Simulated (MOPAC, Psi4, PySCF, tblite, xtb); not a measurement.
Dimer C3H8 ··· C5H5N (SMILES CCC and c1ccncc1), singlet at R = 3.73 Å between the centres of mass, closest contact 2.88 Å (lowest of the rigid-body minima from ten starts at GFN2-xTB). Geometry in Å and degrees:

```
C
H 1 1.0941
H 1 1.0941 2 106.12
C 1 1.5265 2 109.44 3 117.99
H 4 1.0916 1 111.60 2 -58.02
H 4 1.0929 5 107.77 1 -122.14
H 4 1.0929 5 107.77 6 -115.74
C 1 1.5265 2 109.44 3 -117.99
H 8 1.0916 1 111.60 2 57.85
H 8 1.0929 9 107.78 1 -122.13
H 8 1.0929 9 107.77 10 -115.74
C 11 2.8801 8 131.84 9 -67.94
N 12 1.3330 11 87.11 8 -119.00
C 13 1.3330 12 117.45 11 102.41
H 14 1.0849 13 116.18 12 180.00
H 12 1.0849 13 116.19 14 180.00
C 12 1.3902 16 120.31 13 -180.00
H 17 1.0819 12 120.25 16 0.00
C 17 1.3881 18 121.25 12 180.00
H 19 1.0825 17 120.72 18 0.00
C 19 1.3881 20 120.72 17 180.00
H 21 1.0819 19 121.26 20 0.00
```

- GFN2-xTB (tblite)
- SAPT0/jun-cc-pVDZ, frozen core (Psi4)
- PM7, restricted, heats of formation (MOPAC)
- PM6, restricted, heats of formation (MOPAC)
- GFN1-xTB (xtb)
- RKS-B3LYP/6-31G* = restricted B3LYP/6-31G*, spherical d, no counterpoise correction run with PySCF
- RHF/6-31G* = restricted Hartree-Fock/6-31G*, spherical d, no counterpoise correction run with PySCF 2.14.0
- RKS-M06-2X/6-31G* = restricted M06-2X/6-31G*, spherical d, no counterpoise correction in PySCF 2.14.0

### Question
What interaction energy does each level give?

### Answer

```json
[
 {"method": "PM7", "E_int / kcal/mol": "-3.34"},
 {"method": "GFN2-xTB", "E_int / kcal/mol": "-2.74"},
 {"method": "RKS-M06-2X/6-31G*", "E_int / kcal/mol": "-2.65"},
 {"method": "GFN1-xTB", "E_int / kcal/mol": "-2.55"},
 {"method": "SAPT0/jun-cc-pVDZ", "E_int / kcal/mol": "-1.89"},
 {"method": "PM6", "E_int / kcal/mol": "-0.56"},
 {"method": "RKS-B3LYP/6-31G*", "E_int / kcal/mol": "0.44"},
 {"method": "RHF/6-31G*", "E_int / kcal/mol": "1.32"}
]
```
